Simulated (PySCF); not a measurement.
Reading a saddle point

A first-order saddle point of CH₅ClOSi, singlet, PBE0-D4/def2-TZVP, with one imaginary mode of 1549i cm⁻¹:

Si1  (-1.118, -0.446, -1.175)
Cl2  (0.562, -1.476, -1.851)
H3  (-0.880, 1.118, -0.730)
O4  (-0.555, 0.478, 0.301)
C5  (0.742, 0.477, 0.898)
H6  (-1.945, -1.566, -0.617)
H7  (1.524, 0.576, 0.143)
H8  (0.877, -0.467, 1.429)
H9  (0.794, 1.307, 1.602)
(Å)

Computed with PySCF 2.14 with density fitting (its default auxiliary sets; JK sets also for MP2 and CCSD(T)) (basis: def2-TZVPP and def2-QZVPP); correlated methods freeze the cores. Extrapolation: Hartree–Fock as exp(−7.88 √X), correlation as X^−2.97.

(1) Which contacts change along the imaginary mode, and what lies on either side? (A judgement: the text doesn't fix the answer.)

(2) Which side is lower, and how far does the saddle lie above each? (To be estimated.)

No T1 diagnostic of these runs exceeds 0.014. The restricted Hartree–Fock reference is unstable towards an unrestricted one at one or more of these structures.

Answers

(1) Computed: The step is SiHCl ([SiH][Cl]) + CH₄O ([CH3][OH]) → CH₅ClOSi ([CH3][O][SiH2][Cl]), with the molecules in contact on both sides. Shortening one way: Si1–H3, Si1–O4; lengthening the same way: H3–O4.
```
  pair  one side (Å)  saddle (Å)  other side (Å)
Si1–H3          2.47        1.64            1.48
Si1–O4          1.99        1.83            1.63
 H3–O4          0.96        1.26            2.57
```

(2) The calculation gives: The side with Si1–H3, Si1–O4 short is lower by 218.4 kJ/mol; the saddle lies 335.8 kJ/mol above it and 117.4 kJ/mol above the other (CCSD(T) at an estimated basis limit (MP2 extrapolated from triple and quadruple zeta, plus CCSD(T) − MP2 in triple zeta); electronic energies).

Losses and insertions of silylenes and their heavier kin drive the gas-phase chemistry of silicon and germanium vapour deposition.

Labels in which every atom is bracketed show which atoms are joined, not bond orders.

For scale, one of the runs: CCSD(T)/def2-TZVPP, 216 basis functions, launched by `OMP_NUM_THREADS=4 python run.py`. The run took 2.5 min on 4 CPU threads of an AMD EPYC 9R45 (shared host), with 3.2 GiB of host memory at its peak.
